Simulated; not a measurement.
The numbers below are computed, except where a source is named.
All-electron atom: the californium ion Cf59+ in [Kr] 4d3. Code: a radial shooting solver on a logarithmic mesh with Libxc functionals. Model: Dirac Kohn-Sham, exchange-only PBE, spin-unpolarised, spherical densities, finite nucleus; open shells fill j = l - 1/2 first; Fermi nuclear charge, rms radius 5.84 fm (estimated from 0.836 A^(1/3) + 0.57 fm).

Normalised radial functions P(r) = r R(r) (large component), r in bohr:

r           3p3/2    4p1/2    4p3/2
0.001088   0.0175   0.0911   0.0105
0.001237   0.0220   0.1019   0.0133
0.001406   0.0277   0.1142   0.0167
0.001585   0.0344   0.1272   0.0207
0.001802   0.0432   0.1429   0.0261
0.002048   0.0542   0.1607   0.0327
0.002309   0.0669   0.1797   0.0404
0.002624   0.0837   0.2027   0.0505
0.002982   0.1044   0.2290   0.0629
0.003362   0.1281   0.2569   0.0772
0.003821   0.1590   0.2906   0.0958
0.004343   0.1967   0.3289   0.1185
0.004936   0.2424   0.3721   0.1460
0.005566   0.2938   0.4174   0.1768
0.006326   0.3590   0.4711   0.2159
0.00719    0.4363   0.5304   0.2622
0.008106   0.5209   0.5908   0.3127
0.009213   0.6249   0.6596   0.3747
0.01047    0.7436   0.7316   0.4452
0.01181    0.8678   0.8000   0.5187
0.01342    1.0125   0.8711   0.6037
0.01525    1.1664   0.9358   0.6932
0.01733    1.3240   0.9880   0.7836
0.01954    1.4674   1.0193   0.8640
0.02221    1.6047   1.0251   0.9379
0.02525    1.7111   0.9929   0.9900
0.02846    1.7665   0.9189   1.0085
0.03235    1.7584   0.7843   0.9834
0.03677    1.6601   0.5858   0.8990
0.04146    1.4686   0.3402   0.7561
0.04712    1.1454   0.0207   0.5293
0.05355    0.6958  -0.3413   0.2275
0.06086    0.1311  -0.7160  -0.1353
0.06862   -0.4764  -1.0404  -0.5051
0.07799   -1.1608  -1.3072  -0.8884
0.08864   -1.8182  -1.4355  -1.2021
0.09995   -2.3432  -1.3840  -1.3741
0.1136    -2.7381  -1.1155  -1.3692
0.1291    -2.9109  -0.6283  -1.1304
0.1456    -2.8531  -0.0126  -0.6914
0.1654    -2.5771   0.7287  -0.0383
0.188     -2.1386   1.4381   0.7098
0.2137    -1.6227   1.9876   1.4195
0.241     -1.1478   2.2677   1.9265
0.2739    -0.7161   2.2747   2.1990
0.3113    -0.3974   2.0109   2.1595
0.3509    -0.2032   1.6018   1.8797
0.3989    -0.0863   1.1116   1.4280
0.4533    -0.0311   0.6743   0.9479
0.5111    -0.0101   0.3696   0.5664
0.5809    -0.0025   0.1664   0.2807
0.6603    -0.0005   0.0625   0.1167
0.7504    -0.0001   0.0192   0.0399
0.8461    0.0000   0.0051   0.0120
0.9616    0.0000   0.0010   0.0026
1.093     0.0000   0.0001   0.0004
1.232     0.0000   0.0000   0.0001
1.401     0.0000   0.0000   0.0000

3p3/2: eigenvalue -8267.4 eV, 1 radial node at r = 0.0625 bohr, <r> = 0.142 bohr, 90 % of the charge inside 0.213 bohr. 4p1/2: eigenvalue -4470.9 eV, 2 radial nodes at r = 0.0475, 0.146 bohr, <r> = 0.261 bohr, 90 % of the charge inside 0.375 bohr. 4p3/2: eigenvalue -4046.5 eV, 2 radial nodes at r = 0.0581, 0.167 bohr, <r> = 0.289 bohr, 90 % of the charge inside 0.413 bohr.

Timing: the run behind this took 0.11 s of wall time on one thread (processor not recorded).
